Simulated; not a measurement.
Reactions of C$_{2}$H$_{6}$BFO, SMILES `COB(C)F`.

Computed with an electronic-structure code on PBE0-D4/def2-TZVP structures; ΔE is electronic, products minus reactants. CBS: MP2 limit from def2 TZ/QZ plus the TZ coupled-cluster correction, frozen cores. This one scheme is used for every species. Double bonds are as drawn, so ΔE can hold a change between cis and trans. Functionals use def2-TZVPP. For Ti outer-core shells are correlated without core-valence functions, which leaves a few kJ/mol of doubt a bond. Scalar relativity is left out up to krypton. Each species was taken in one conformer, which may not be the lowest.

```
                                                                    reaction  CCSD(T)/CBS(def2) (kJ/mol)
             `COB(C)F` + `Cl[SiH]1[SiH2]S1` → `COB(F)Cl` + `C[SiH]1[SiH2]S1`                          15
                     `COB(C)F` + `C=N[SiH](N)O` → `C=NB(C)F` + `CO[SiH](N)O`                           1
                             `COB(C)F` + `C=C(C)CN` → `COB(N)F` + `C=C(C)CC`                           ?
                                         `COB(C)F` + `OBO` → `COBO` + `COBF`                         100
                           `COB(C)F` + `CO[SiH2]N` → `COB(C)OC` + `N[SiH2]F`                           ?
               `COB(C)F` + `F[SiH2]C[SiH2]F` → `CB(F)[SiH2]F` + `COC[SiH2]F`                         296
                `COB(C)F` + `O/C=[CH]\[AlH2]` → `C[B](F)[AlH2]` + `CO/C=C/O`                         293
`COB(C)F` + `[F][Ti]([SH])([Cl])[Cl]` → `COB(C)S` + `[F][Ti]([F])([Cl])[Cl]`                           6
             `COB(C)F` + `F[SiH](F)[AlH2]` → `CO[B](C)[AlH2]` + `F[SiH](F)F`                           ?
                         `COB(C)F` + `FB(F)[SiH3]` → `COBF` + `C[SiH2]B(F)F`                           5
```

Problem. Fill in the missing values. (Estimate.)

Solution. The program gave: `COB(C)F` + `C=C(C)CN` → `COB(N)F` + `C=C(C)CC`: -126.4 kJ/mol; `COB(C)F` + `CO[SiH2]N` → `COB(C)OC` + `N[SiH2]F`: -36.4 kJ/mol; `COB(C)F` + `F[SiH](F)[AlH2]` → `CO[B](C)[AlH2]` + `F[SiH](F)F`: +10.3 kJ/mol.

Largest T1 diagnostic: 0.026, for `[F][Ti]([SH])([Cl])[Cl]`, so its coupled-cluster energy is less sure.

Wall times of runs on species here (5 to 15 atoms): PBE0-D4/def2-TZVPP single point (30 runs), 1.4 to 7.5 s each on 2 to 4 threads, plus one NVIDIA H100 GPU for one of the runs; PBE0-D4/def2-TZVP relaxation (30 runs), 9.5 s to 4.6 min each on 2 to 4 threads, plus one NVIDIA H100 GPU for 3 of the runs; CCSD(T)/def2-TZVPP single point (30 runs), 5 s to 15 min each on 2 to 4 threads, plus one NVIDIA H100 GPU for 3 of the runs; PBE0-D4/def2-TZVP vibrational analysis (19 runs), 37 s to 3.6 min each on 2 to 4 threads. They ran on various AMD EPYC, Arm Neoverse and Intel Xeon processors (where recorded). Some hosts and some GPUs were shared, and the program was a development build.
